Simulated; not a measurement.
Total energies of InH2(NCS) (CH2InNS) from the program at r2SCAN-D4/def2-TZVPD, gas phase (1 Eh = 27.2114 eV = 2625.5 kJ/mol). The reference geometry is relaxed at r2SCAN-D4/def2-SVP.

Cartesian coordinates in Å:
```
In -0.781 -1.275 -0.100
H -0.260 -2.177 -1.449
H -1.926 -1.396 1.156
N 0.298 0.482 0.066
C 0.922 1.506 0.123
S 1.746 2.860 0.205
```

```csv
state,geometry,energy (Eh)
charge 0 singlet,reference,-682.42802
charge -1 doublet,reference,-682.46597
free In atom (doublet),–,-190.18157
free H atom (doublet),–,-0.49993
free N atom (quartet),–,-54.58108
free C atom (triplet),–,-37.83299
free S atom (triplet),–,-398.08409
```

In the def2 sets In takes a core potential; there is no spin–orbit coupling.

Task: Work out the vertical electron affinity, to the doublet.

Result: E(charge 0 singlet) − E(charge -1 doublet) = -682.42802 − (-682.46597) = 0.03795 Eh = 1.03 eV.

Task: What is the binding energy per atom against free atoms?

Result: Atoms: 1 × (-190.18157) + 2 × (-0.49993) + 1 × (-54.58108) + 1 × (-37.83299) + 1 × (-398.08409) = -681.67959 Eh. Binding: -681.67959 − (-682.42802) = 0.74843 Eh = 20.37 eV, or 3.39 eV for each of 6 atoms (no zero-point energy, no counterpoise term).

At r2SCAN-D4/def2-TZVPD the highest occupied level of the charge -1 doublet lies above zero (up to 0.96 eV). By energy differences its removal costs 1.03 eV (vertical, to the charge 0 singlet, at r2SCAN-D4/def2-TZVPD); a positive level beside a positive removal energy at the same level points to self-interaction error.

Run times: of two timed runs behind this (r2SCAN-D4/def2-TZVPD single point; inputs of 6 atoms), the shorter needed 3.4 s of wall time and the longer 7.5 s, on 4 threads of Arm Neoverse V2. Launch command: `dft run in.yaml --threads 4 --pin off --events-out ev --progress --plain --max-ram 3916MiB`. The hosts were shared, and the program was a development build.
